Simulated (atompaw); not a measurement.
Which change was made? (Np, PAW (atompaw))

neptunium (Np), PAW, made with atompaw 4.2.0.5 (PBE, scalar-relativistic). Core [Xe] 4f14 5d10, reference 5f4 6s2 6p6 6d1 7s1.75 7p0.25. Waves: 6s (bound); 7s (bound); 6p (bound); 7p (bound); 6d (bound); 6d channel at 1.15 Ry; 5f (bound); 5f channel at 0.05 Ry. Local part: troulliermartins scheme with l = 4 at 1 Ry, radius 2.20 bohr. Core correction: smooth core density matched at 2.10 bohr. Augmentation charge: sinc compensation charge, radius 2.55 bohr; PAW radius 3.00 bohr; waves and projectors: bloechl.

Cutoffs, loose and tight: the cutoffs (Ry, on a coarse ladder) from which the occupation-weighted sum of valence levels, in a spherical-Bessel basis at the reference potential, stays within 10 and 1 mRy of its value at 400 Ry. They see the waves, projectors and local potential, not the compensation charge or the core.

The base gives: outcome: generated, no UPF (negative core plus compensation charge); cutoff, loose: 55 Ry; cutoff, tight: 70 Ry; bound ghosts: s.

**Question.** After one change the result is: outcome: generated, no UPF (negative core plus compensation charge); cutoff, loose: 70 Ry; cutoff, tight: 90 Ry; bound ghosts: s. Which change was it?
A. waves 6s (bound): rc 2.40 bohr; 7s (bound): rc 3.00 bohr; 6p (bound): rc 2.85 bohr; 7p (bound): rc 2.75 bohr; 6d (bound): rc 3.00 bohr; 6d channel at 1.15 Ry: rc 3.00 bohr; 5f (bound): rc 3.00 bohr; 5f channel at 0.05 Ry: rc 1.45 bohr; augmentation sinc compensation charge, radius 2.55 bohr; PAW radius 3.00 bohr; waves and projectors: custom rrkj gramschmidtortho
B. all radii scaled by about 0.90 (s 2.16, p 2.58, d 2.70, f 2.70 bohr); local potential troulliermartins scheme with l = 4 at 1 Ry, radius 1.98 bohr; augmentation sinc compensation charge, radius 2.30 bohr; PAW radius 2.70 bohr; waves and projectors: bloechl; core correction smooth core density matched at 1.90 bohr
C. core [Rn], valence charge 7; reference 5f3.5 6d1.5 7s2 7p0; waves now 7s (bound); 7s channel at 0.65 Ry; 7p (bound); 7p channel at 1 Ry; 6d (bound); 6d channel at 1.2 Ry; 5f (bound); 5f channel at 0.05 Ry; local potential troulliermartins scheme with l = 4 at 1 Ry, radius 2.85 bohr; core correction smooth core density matched at 1.85 bohr; augmentation sinc compensation charge, radius 2.85 bohr; PAW radius 3.00 bohr; waves and projectors: bloechl

**Answer.** B. The others give: waves 6s (bound): rc 2.40 bohr; 7s (bound): rc 3.00 bohr; 6p (bound): rc 2.85 bohr; 7p (bound): rc 2.75 bohr; 6d (bound): rc 3.00 bohr; 6d channel at 1.15 Ry: rc 3.00 bohr; 5f (bound): rc 3.00 bohr; 5f channel at 0.05 Ry: rc 1.45 bohr; augmentation sinc compensation charge, radius 2.55 bohr; PAW radius 3.00 bohr; waves and projectors: custom rrkj gramschmidtortho → outcome: failed: atompaw: The overlap operator has at least one negative eigenvalue! | core [Rn], valence charge 7; reference 5f3.5 6d1.5 7s2 7p0; waves now 7s (bound); 7s channel at 0.65 Ry; 7p (bound); 7p channel at 1 Ry; 6d (bound); 6d channel at 1.2 Ry; 5f (bound); 5f channel at 0.05 Ry; local potential troulliermartins scheme with l = 4 at 1 Ry, radius 2.85 bohr; core correction smooth core density matched at 1.85 bohr; augmentation sinc compensation charge, radius 2.85 bohr; PAW radius 3.00 bohr; waves and projectors: bloechl → outcome: generated; cutoff, loose: 30 Ry; cutoff, tight: 35 Ry; bound ghosts: s, p.

Cost: 4 timed runs behind this (1 unconverged or failed) lasted 15 to 16 s of wall time each, on one thread (processor not recorded).
